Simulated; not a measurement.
Neutral barium, configuration [Xe] 6s2.

Calculated with a radial shooting solver on a logarithmic mesh with Libxc functionals: Dirac Kohn-Sham, PBE, spin-unpolarised, spherical densities, finite nucleus; Fermi nuclear charge, rms radius 4.8378 fm.

Energy parts (Ry):
part                       energy
total                 -16277.9831
kinetic                17375.5162
electron-nucleus      -39586.5399
Hartree                 6329.4328
exchange-correlation    -396.3922

Orbitals (lengths in bohr, moments of r in powers of bohr; r(90%) holds 90 % of the orbital's charge):
| orbital | occ. | eigenvalue (Ry) | r(90%) | small-component weight |
|---|---|---|---|---|
| 1s1/2 | 2 | -2736.065 | 0.0461 | 4.28e-02 |
| 2s1/2 | 2 | -432.3018 | 0.170 | 9.23e-03 |
| 2p1/2 | 2 | -407.2283 | 0.151 | 9.27e-03 |
| 2p3/2 | 4 | -379.1716 | 0.159 | 8.75e-03 |
| 3s1/2 | 2 | -91.25448 | 0.429 | 2.79e-03 |
| 3p1/2 | 2 | -80.72857 | 0.423 | 2.73e-03 |
| 3p3/2 | 4 | -75.30538 | 0.440 | 2.59e-03 |
| 3d3/2 | 4 | -56.83617 | 0.415 | 2.47e-03 |
| 3d5/2 | 6 | -55.68016 | 0.420 | 2.43e-03 |
| 4s1/2 | 2 | -17.90404 | 0.969 | 8.41e-04 |
| 4p1/2 | 2 | -14.07750 | 1.02 | 7.76e-04 |
| 4p3/2 | 4 | -12.94731 | 1.05 | 7.31e-04 |
| 4d3/2 | 4 | -6.69761 | 1.20 | 5.90e-04 |
| 4d5/2 | 6 | -6.50552 | 1.21 | 5.78e-04 |
| 5s1/2 | 2 | -2.47172 | 2.36 | 1.76e-04 |
| 5p1/2 | 2 | -1.48213 | 2.73 | 1.37e-04 |
| 5p3/2 | 4 | -1.32991 | 2.85 | 1.26e-04 |
| 5d3/2 | 0 | -0.15370 | 5.73 | 4.19e-05 |
| 5d5/2 | 0 | -0.14470 | 5.88 | 3.99e-05 |
| 6s1/2 | 2 | -0.23734 | 7.02 | 2.03e-05 |
| 6p1/2 | 0 | -0.09832 | 9.33 | 1.14e-05 |
| 6p3/2 | 0 | -0.08842 | 9.72 | 1.06e-05 |

The highest occupied level is 6s1/2 at -3.229 eV. The electron density at the nucleus is 3.228e+05 e/bohr^3. Summed over all electrons, <r^2> = 96.78 bohr^2, which gives a Langevin (diamagnetic) susceptibility term of -76.6 x 10^-6 cm^3/mol. The density falls to 0.001 e/bohr^3 at r = 5.52 bohr. For comparison, the ionisation energy in NIST's Atomic Spectra Database is 5.212 eV (measured). In exact Kohn-Sham theory the highest level is minus the ionisation energy, but local and semilocal functionals leave it too shallow, through self-interaction and a potential that decays too fast; potentials with the right tail come closer.

Run time: the run behind this took 0.14 s of wall time on one thread (processor not recorded).
